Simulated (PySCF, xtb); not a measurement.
One start, two levels: BH3N (intended: SMILES [BH]N), flat 2D drawing taken as the geometry.

```xyz
5

B      0.6335    -0.6130     0.2985
N     -0.0809     0.3797    -0.3245
H      0.1303    -1.2591     1.1378
H      0.3548     0.9392    -1.0514
H     -1.0377     0.5533    -0.0605
```
Charge 0, spin multiplicity 2.

With GFN2-xTB (xtb 6.7.1) the first stationary point (minimum) lies 0.056 eV below the start; the intended bonds are there; point group Cs.

**Question.** What does PBE-D3(BJ)/def2-SVP, unrestricted, density fitting in PySCF give from the same start?

**Answer.** The same connectivity: the first stationary point (minimum) lies 0.086 eV below the start; the intended bonds are there; point group Cs.
Bond lengths (Å): B1–N2 1.384, B1–H3 1.216, N2–H4 1.022, N2–H5 1.027; angles (°): N2–B1–H3 125.3, B1–N2–H4 123.4, B1–N2–H5 124.0, H4–N2–H5 112.6. GFN2-xTB: This xTB method has no spin polarisation; the multiplicity only sets the occupations.
PBE-D3(BJ): <S²> = 0.75. Bonds are judged by distance (1.2 times the sum of covalent radii, 1.32 for bridging hydrogen, 1.5 where pieces are held stiffly; atoms across a flat four-ring of two O, N, S or halogen bridges, and doubly bridged s-block atoms, are not joined).
